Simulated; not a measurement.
The numbers below are computed, except where a source is named.
Zr, 40 electrons, occupied as [Kr] 4d2 5s2. Level of theory: Dirac Kohn-Sham, BLYP, spin-unpolarised, spherical densities, point nucleus; open shells are shared between the two j in proportion to 2j + 1 (a radial shooting solver on a logarithmic mesh with Libxc functionals).

Normalised radial functions P(r) = r R(r) (large component), r in bohr:

r           4d3/2
0.00299    0.0000
0.00402    0.0000
0.005362   0.0001
0.007209   0.0001
0.009615   0.0003
0.01293    0.0007
0.01724    0.0015
0.02318    0.0033
0.03092    0.0069
0.04157    0.0145
0.05544    0.0287
0.07454    0.0549
0.09942    0.0967
0.1337     0.1586
0.1783     0.2301
0.2397     0.2902
0.3197     0.2954
0.4298     0.2035
0.5733     0.0077
0.7646    -0.2560
1.028     -0.5145
1.371     -0.6634
1.843     -0.6673
2.459     -0.5574
3.306     -0.3920
4.409     -0.2335
5.928     -0.1099
7.906     -0.0399
10.63     -0.0097

4d3/2: eigenvalue -3.503 eV, 1 radial node at r = 0.579 bohr, <r> = 2.29 bohr, 90 % of the charge inside 3.80 bohr.

Time and hardware: the calculation behind this took 0.08 s on one thread (processor not recorded).
